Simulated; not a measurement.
Correlation energies from several functionals, in hartree. Species: Ra [Rn] 7s2; Bh14+ [Rn] 5f7. Method: non-relativistic Kohn-Sham, r2SCAN, spin-polarised, spherical densities, point nucleus; meta-GGA in the generalised Kohn-Sham scheme; computed with a radial shooting solver on a logarithmic mesh with Libxc functionals. Every spin shell is full or empty, so the densities are truly spherical. Functionals are evaluated on that one density, not self-consistently.

functional	Ra	Bh14+
PW92	-9.1811	-10.600
VWN5	-9.2170	-10.640
PZ	-9.1923	-10.609
Wigner	-4.7324	-5.0363
Chachiyo	-9.0838	-10.496
PBE	-5.4283	-6.2394
PBEsol	-6.0712	-6.9595
LYP	-4.7539	-5.3010
P86	-6.1091	-7.0211
PW91	-5.8205	-6.7114
AM05	-8.6609	-10.048
revTPSS	-5.4745	-6.2746
SCAN	-5.4623	-6.2862
r2SCAN	-5.4825	-6.2939
B95	-6.7565	-7.9963

Run times: two timed runs behind this needed 0.32 s of wall time each, on one thread (processor not recorded).
